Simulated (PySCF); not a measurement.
By single points with TPSSh-D3(BJ)/def2-TZVP this is an excited spin state. This state lies 0.07 eV above the relaxed state of multiplicity 5. The geometry has C4 symmetry (within 0.05 Å) and had no frequency check at the DFT level, so a distortion to lower symmetry isn't ruled out.

## FeH12N4O (charge +2), multiplicity 3 (charge 2, multiplicity 3)

Method: TPSSh-D3(BJ)/def2-TZVP // r2SCAN-D4/def2-SVP in PySCF.

The highest occupied spin orbital comes out as -15.53 eV. The charge on the central atom (Mulliken) is 0.48 e and the charge on the central atom (meta-Löwdin) is 1.16 e. The spin population on the central atom (Mulliken) is 1.19, the total energy is -42581.34 eV and the cost is very roughly 60 core-minutes.

```xyz
18

Fe     0.0004    -0.0009     0.0745
O      0.0099    -0.0184     1.6556
N      2.0099     0.0108    -0.1182
H      2.4153    -0.5181     0.6659
H      2.3894    -0.4141    -0.9756
H      2.4570     0.9340    -0.0576
N     -0.0101     2.0115    -0.0852
H      0.4261     2.4050    -0.9305
H     -0.9341     2.4578    -0.0297
H      0.5084     2.4038     0.7124
N     -2.0112    -0.0083    -0.0940
H     -2.4008     0.4331    -0.9385
H     -2.4578    -0.9325    -0.0458
H     -2.4071     0.5054     0.7048
N      0.0089    -2.0094    -0.1298
H     -0.4385    -2.3842    -0.9777
H      0.9334    -2.4565    -0.0964
H     -0.4991    -2.4192     0.6657
```
Charge +2, spin multiplicity 3.
